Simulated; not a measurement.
In(AsMe3)Et3 (C₉H₂₄AsIn), 35 atoms. Hardware: 4 threads of AMD EPYC 7R43 on a shared host.

In the def2 sets In takes a core potential; there is no spin–orbit coupling. Correlated methods freeze 22 core orbitals; core or outer-core shells of In, As are correlated, in sets that lack core-valence functions.

(1) How many basis functions does each of these runs have, and roughly what does it cost? PBE-D4/def2-SVP, charge 0 singlet, energy, from earlier orbitals; PBE0-D4/def2-SVP, charge 0 singlet, energy, from earlier orbitals; r2SCAN-D4/def2-SVP, charge 0 triplet at the geometry of the charge 0 singlet, energy, from earlier orbitals; PBE0-D4/def2-SVP, charge -1 doublet at the geometry of the charge 0 singlet, energy; PBE-D4/def2-TZVP, charge 0 singlet, energy and forces, from earlier orbitals; PBE-D4/def2-SVP, charge 1 doublet at the geometry of the charge 0 singlet, energy, from earlier orbitals; r2SCAN-D4/def2-SVP, charge 0 singlet, relaxation, 8 steps; RPA@PBE/def2-SVP, charge 0 singlet, energy, from earlier orbitals; PBE0-D4/def2-SVP, charge 1 doublet at the geometry of the charge 0 singlet, energy; HF/STO-3G, charge 0 singlet, energy; PBE-D4/def2-SVP, charge 0 triplet at the geometry of the charge 0 singlet, energy, from earlier orbitals; PBE0-D4/def2-SVP, charge 0 triplet at the geometry of the charge 0 singlet, energy.

Results:

(1) Other jobs shared the machine, so times can vary by a factor of up to 3. A dash marks memory too small to be measured apart from the calling script's.

| run | functions | fitting or Cholesky vectors | wall time | peak host memory (GiB) |
| --- | --- | --- | --- | --- |
| HF/STO-3G, charge 0 singlet, energy | 114 | 1526 | 2.9 s | – |
| PBE-D4/def2-SVP, charge 0 singlet, energy, from earlier orbitals | 304 | 3493 | 9.5 s | 0.71 |
| PBE0-D4/def2-SVP, charge 0 singlet, energy, from earlier orbitals | 304 | 3594 | 19 s | 2.4 |
| PBE-D4/def2-SVP, charge 1 doublet at the geometry of the charge 0 singlet, energy, from earlier orbitals | 304 | 3493 | 21 s | 0.86 |
| PBE-D4/def2-TZVP, charge 0 singlet, energy and forces, from earlier orbitals | 521 | 3437 | 24 s | 1.7 |
| RPA@PBE/def2-SVP, charge 0 singlet, energy, from earlier orbitals | 304 | 3231 | 33 s | 1.6 |
| PBE-D4/def2-SVP, charge 0 triplet at the geometry of the charge 0 singlet, energy, from earlier orbitals | 304 | 3493 | 52 s | 2 |
| PBE0-D4/def2-SVP, charge 1 doublet at the geometry of the charge 0 singlet, energy | 304 | 3231 | 94 s | 2.5 |
| PBE0-D4/def2-SVP, charge 0 triplet at the geometry of the charge 0 singlet, energy | 304 | 3231 | 1.8 min | 2.5 |
| r2SCAN-D4/def2-SVP, charge 0 triplet at the geometry of the charge 0 singlet, energy, from earlier orbitals | 304 | 3493 | 1.9 min | 2.2 |
| r2SCAN-D4/def2-SVP, charge 0 singlet, relaxation, 8 steps | 304 | 3493 | 2 min | 0.75 |
| PBE0-D4/def2-SVP, charge -1 doublet at the geometry of the charge 0 singlet, energy | 304 | 3231 | 3.2 min | 2.5 |
